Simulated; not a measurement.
Species: SiF₂ (charge +1, doublet). 
Geometry from a B3LYP-D3(BJ)/def2-TZVP optimisation:
```xyz
3

F     -1.3239    -0.3705     0.0614
Si    -0.0116     0.4321    -0.0096
F      1.3419    -0.3015    -0.0464
```
Charge +1, spin multiplicity 2.

Parts of the frozen-core correlation energy in cc-pVTZ (hartree). Frozen orbitals: 7; correlated occupied orbitals by spin: 9 and 8; virtual: 78 and 79.

```json
[
 {"term": "reference (HF)", "value": "-487.64458"},
 {"term": "MP2 opposite-spin", "value": "-0.41915"},
 {"term": "MP2 same-spin", "value": "-0.15231"},
 {"term": "CCSD correlation", "value": "-0.57111"},
 {"term": "(T)", "value": "___"},
 {"term": "T1 diagnostic", "value": "___"},
 {"term": "largest doubles amplitude", "value": "0.022"},
 {"term": "<S^2> of the reference", "value": "___"}
]
```

Question: Complete the blanks.

Answer: 
- (T), value: -0.01850
- T1 diagnostic, value: 0.018
- <S^2> of the reference, value: 0.754
